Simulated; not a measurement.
Results of a calculation; reference values are marked as such.
Species: Mo III. Configuration: [Ar] 3d10 4s2 4p5.75 4d4 4f0.25 (fractional occupations, a model configuration).

Level of theory: scalar-relativistic Kohn-Sham, r2SCAN, spin-polarised, spherical densities, finite nucleus; open shells are filled with parallel spins first (spin-orbit coupling, left out, can overturn this in heavy ions); meta-GGA in the generalised Kohn-Sham scheme; Fermi nuclear charge, rms radius 4.4091 fm (a radial shooting solver on a logarithmic mesh with Libxc functionals).

Energy parts (eV):
total: -110151.582
kinetic: 113579.336
electron-nucleus: -264631.815
Hartree: 44260.772
exchange-correlation: -3359.876

Orbitals (lengths in bohr, moments of r in powers of bohr; <r^-3> diverges for s and p1/2):
[
 {"orbital": "1s up", "occ.": "1", "eigenvalue (eV)": "-19887.27", "<r^-3>": "-", "<r>": "0.03517", "<r^4>": "7.224e-06"},
 {"orbital": "1s down", "occ.": "1", "eigenvalue (eV)": "-19887.24", "<r^-3>": "-", "<r>": "0.03517", "<r^4>": "7.224e-06"},
 {"orbital": "2s up", "occ.": "1", "eigenvalue (eV)": "-2839.491", "<r^-3>": "-", "<r>": "0.1536", "<r^4>": "0.001335"},
 {"orbital": "2s down", "occ.": "1", "eigenvalue (eV)": "-2838.764", "<r^-3>": "-", "<r>": "0.1536", "<r^4>": "0.001335"},
 {"orbital": "2p up", "occ.": "3", "eigenvalue (eV)": "-2538.105", "<r^-3>": "2552", "<r>": "0.1340", "<r^4>": "0.0009594"},
 {"orbital": "2p down", "occ.": "3", "eigenvalue (eV)": "-2537.547", "<r^-3>": "2552", "<r>": "0.1339", "<r^4>": "0.0009588"},
 {"orbital": "3s up", "occ.": "1", "eigenvalue (eV)": "-506.2709", "<r^-3>": "-", "<r>": "0.4277", "<r^4>": "0.06809"},
 {"orbital": "3s down", "occ.": "1", "eigenvalue (eV)": "-506.0059", "<r^-3>": "-", "<r>": "0.4278", "<r^4>": "0.06804"},
 {"orbital": "3p up", "occ.": "3", "eigenvalue (eV)": "-406.5916", "<r^-3>": "426.1", "<r>": "0.4298", "<r^4>": "0.07552"},
 {"orbital": "3p down", "occ.": "3", "eigenvalue (eV)": "-406.2423", "<r^-3>": "425.4", "<r>": "0.4299", "<r^4>": "0.07537"},
 {"orbital": "3d up", "occ.": "5", "eigenvalue (eV)": "-244.9980", "<r^-3>": "56.31", "<r>": "0.4152", "<r^4>": "0.08368"},
 {"orbital": "3d down", "occ.": "5", "eigenvalue (eV)": "-244.3588", "<r^-3>": "56.25", "<r>": "0.4151", "<r^4>": "0.08310"},
 {"orbital": "4s up", "occ.": "1", "eigenvalue (eV)": "-88.4460", "<r^-3>": "-", "<r>": "1.110", "<r^4>": "2.921"},
 {"orbital": "4s down", "occ.": "1", "eigenvalue (eV)": "-84.7600", "<r^-3>": "-", "<r>": "1.100", "<r^4>": "2.836"},
 {"orbital": "4p up", "occ.": "3", "eigenvalue (eV)": "-61.7815", "<r^-3>": "59.70", "<r>": "1.229", "<r^4>": "4.650"},
 {"orbital": "4p down", "occ.": "2.75", "eigenvalue (eV)": "-57.6871", "<r^-3>": "61.94", "<r>": "1.216", "<r^4>": "4.491"},
 {"orbital": "4d up", "occ.": "4", "eigenvalue (eV)": "-24.2354", "<r^-3>": "4.612", "<r>": "1.661", "<r^4>": "19.05"},
 {"orbital": "4d down", "occ.": "0", "eigenvalue (eV)": "-19.4007", "<r^-3>": "4.819", "<r>": "1.663", "<r^4>": "20.84"},
 {"orbital": "4f up", "occ.": "0.25", "eigenvalue (eV)": "-5.1028", "<r^-3>": "0.01324", "<r>": "6.438", "<r^4>": "3370"}
]

The highest occupied level is 4f up at -5.103 eV. The configuration is held as typed, so some empty levels lie below it. Summed over all electrons, <r^2> = 41.32 bohr^2, which gives a Langevin (diamagnetic) susceptibility term of -32.7 x 10^-6 cm^3/mol. Spin moment in Bohr magnetons: 4.5. The spin density at the nucleus is -4.075 e/bohr^3 (1s -0.135, 2s -1.281, 3s 1.328, 4s -3.987). The density falls to 0.001 e/bohr^3 at r = 3.54 bohr.

The run behind this took 0.24 s (wall time) on one thread (processor not recorded).
